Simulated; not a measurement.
Reactions of `C[SiH2]OCO`.

Isolated molecules relaxed with PBE0-D4/def2-TZVP; ΔE leaves out vibrations. CCSD(T)/CBS is the MP2 limit (def2-TZVPP, def2-QZVPP) plus CCSD(T) − MP2 in def2-TZVPP, frozen cores. This one scheme is used for every species, atoms too. DFT in def2-TZVPP. Open shells (•) are unrestricted, without spin–orbit coupling. Spin–orbit coupling would lower the free atoms: a little for C, O, Si. Bonds to Ga are less sure, by a few kJ/mol each and by 10 to 20 or more in all where they break to atoms, as the def2 sets lack core-valence functions. Scalar relativity is left out up to krypton. Each species was taken in one conformer, which may not be the lowest. Close contacts that the SMILES don't draw, and that count in the energies: O···Ga 2.20 Å in `[CH3][GaH][O]CO`.

| reaction | PBE-D4 (kcal/mol) | PBE0-D4 (kcal/mol) | CCSD(T)/CBS(def2) (kcal/mol) |
| --- | --- | --- | --- |
| `C[SiH2]OCO` → 2 C• + 8 H• + 2 O• + Si• | 1170.8 | 1151.5 | 1158.7 |
| `C[SiH2]OCO` + `[CH3][AlH][O][SiH2]O` → `[CH3][AlH][O][SiH2]C` + `OCO[SiH2]O` | -0.3 | -0.3 | -0.1 |
| `C[SiH2]OCO` + `[SiH3]N[SiH2]Cl` → `C[SiH2]N[SiH2]Cl` + `OCO[SiH3]` | 1.9 | 1.9 | 2.1 |
| `C[SiH2]OCO` + `BN` → `BN[SiH2]C` + `OCO` | 10.7 | 10.7 | 11.0 |
| `C[SiH2]OCO` + `BN=CO` → `OCO[SiH2]O` + `BN=CC` | -21.2 | -22.1 | -25.7 |
| `C[SiH2]OCO` + `[CH3][GaH][NH2]` → `C[SiH2]N` + `[CH3][GaH][O]CO` | 4.3 | 4.1 | 5.0 |
| `C[SiH2]OCO` + H₂S → `OCO[SiH2]S` + CH₄ | -17.8 | -17.6 | -17.0 |
| `C[SiH2]OCO` + `C[B](C)[AlH2]` → `C[SiH2][B](C)[AlH2]` + `COCO` | 40.9 | 42.9 | 46.1 |
| `C[SiH2]OCO` + H₂O → `OCO[SiH2]O` + CH₄ | -25.3 | -25.7 | -26.7 |
| `C[SiH2]OCO` + `BBC` → `B[SiH2]C` + `CBOCO` | -9.7 | -9.3 | -8.7 |

Largest T1 diagnostic: 0.015, for `BN=CO`.

Wall-clock times of runs on species here (3 to 15 atoms): PBE-D4/def2-TZVPP single point (25 runs), 0.2 to 4.6 s each; PBE0-D4/def2-TZVP vibrational analysis (18 runs), 0.8 s to 4.1 min each. They ran on 2 to 4 threads of various AMD EPYC and Arm Neoverse processors (where recorded). Some hosts were shared with other jobs. The program was a development build.
